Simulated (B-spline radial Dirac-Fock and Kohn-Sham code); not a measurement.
Magnetic form factor of the 5f shell of Pa²⁺

System: protactinium as Pa²⁺, [Rn] 5f2 6d1.

The computed values come from a radial finite-basis atomic code: Dirac-Fock densities. ⟨j_K⟩ is the integral of the 5f radial density with the spherical Bessel function j_K(4πsr), s = sin θ/λ.

```
s (Å⁻¹)     ⟨j0⟩     ⟨j2⟩     ⟨j4⟩    ⟨j6⟩
      0   1.0000   0.0000   0.0000  0.0000
   0.05   0.9499   0.0198   0.0002  0.0000
    0.1   0.8174   0.0691   0.0028  0.0001
   0.15   0.6433   0.1264   0.0110  0.0008
    0.2   0.4672   0.1730   0.0255  0.0030
   0.25   0.3140   0.2004   0.0439  0.0075
    0.3   0.1936   0.2083   0.0626  0.0140
   0.35   0.1059   0.2009   0.0789  0.0221
    0.4   0.0464   0.1831   0.0912  0.0307
   0.45   0.0092   0.1596   0.0990  0.0391
    0.5  -0.0116   0.1339   0.1025  0.0466
    0.6  -0.0225   0.0849   0.0987  0.0576
    0.7  -0.0144   0.0466   0.0856  0.0626
    0.8  -0.0018   0.0208   0.0685  0.0623
    0.9   0.0089   0.0057   0.0513  0.0580
      1   0.0157  -0.0016   0.0360  0.0512
    1.1   0.0187  -0.0038   0.0235  0.0433
    1.2   0.0190  -0.0031   0.0141  0.0353
    1.4   0.0149   0.0015   0.0030  0.0210
    1.6   0.0090   0.0059  -0.0008  0.0106
```

Radial moments of the shell: ⟨r²⟩ = 2.809, ⟨r⁴⟩ = 16.83, ⟨r⁶⟩ = 191.8 in powers of bohr.
